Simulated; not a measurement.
Reactions of C3H7AlSn, SMILES `[SnH3][CH]=[C]1[CH2][AlH]1`.

Calculated with an electronic-structure code (gas phase, PBE0-D4/def2-TZVP geometries, no zero-point term in ΔE). CBS: MP2 limit from def2 TZ/QZ plus the TZ coupled-cluster correction, frozen cores. This one scheme is used for every species, atoms too. Double bonds are as drawn, so ΔE can hold a change between cis and trans. DFT in def2-TZVPP. B3LYP here is the variant with VWN-RPA as its local correlation; programs differ in this. No spin–orbit coupling; open shells (•) take unrestricted orbitals. Spin–orbit coupling would lower the free atoms: a little for Al, C; strongly for Sn. def2 core potentials past Kr. Bonds to Se, Sn are less sure, by a few kJ/mol each and by 10 to 20 or more in all where they break to atoms, as the def2 sets lack core-valence functions. Scalar relativity is left out up to krypton. One conformer a species, not always the lowest.

```tsv
reaction	ωB97M-V (kcal/mol)	B3LYP-D4 (kcal/mol)	CCSD(T)/CBS(def2) (kcal/mol)
`[SnH3]/[CH]=[C]1\[CH2][AlH]1` + `NCF` → `FC[NH][SnH3]` + `C=[C]1[CH2][AlH]1`	-0.5	-0.3	0.0
`[SnH3]/[CH]=[C]1\[CH2][AlH]1` + H₂ → `C=[C]1[CH2][AlH]1` + `[SnH4]`	-8.1	-7.4	-5.2
`[SnH3]/[CH]=[C]1\[CH2][AlH]1` + `c1ccccc1` → `[SnH3][c]1ccccc1` + `C=[C]1[CH2][AlH]1`	3.1	3.2	3.0
`[SnH3]/[CH]=[C]1\[CH2][AlH]1` + `N[SiH](O)F` → `N[SiH](F)[O][SnH3]` + `C=[C]1[CH2][AlH]1`	-11.7	-12.0	-11.3
`[SnH3]/[CH]=[C]1\[CH2][AlH]1` → Al• + 3 C• + 7 H• + Sn•	941.1	937.5	942.1
`[SnH3]/[CH]=[C]1\[CH2][AlH]1` + `OCS` → `SC[O][SnH3]` + `C=[C]1[CH2][AlH]1`	-11.0	-11.8	-10.7
`[SnH3]/[CH]=[C]1\[CH2][AlH]1` + `C[SeH]` → `C[Se][SnH3]` + `C=[C]1[CH2][AlH]1`	-19.9	-20.3	-20.0
`[SnH3]/[CH]=[C]1\[CH2][AlH]1` + `CCN` → `CC[NH][SnH3]` + `C=[C]1[CH2][AlH]1`	0.5	0.4	0.5
```

Largest T1 diagnostic: 0.018, for Al•.

Wall times of runs on species here (2 to 15 atoms): PBE0-D4/def2-TZVPP single point (16 runs), 0.05 to 28 s each on 2 to 4 threads, plus one NVIDIA H100 GPU for one of the runs; PBE0-D4/def2-TZVP vibrational analysis (11 runs), 0.15 s to 3.5 min each on 2 to 4 threads, plus one NVIDIA H100 GPU for one of the runs. They ran on various AMD EPYC, Arm Neoverse and Intel Xeon processors (where recorded). Some hosts and some GPUs were shared, so the times are rough. The program was a development build.
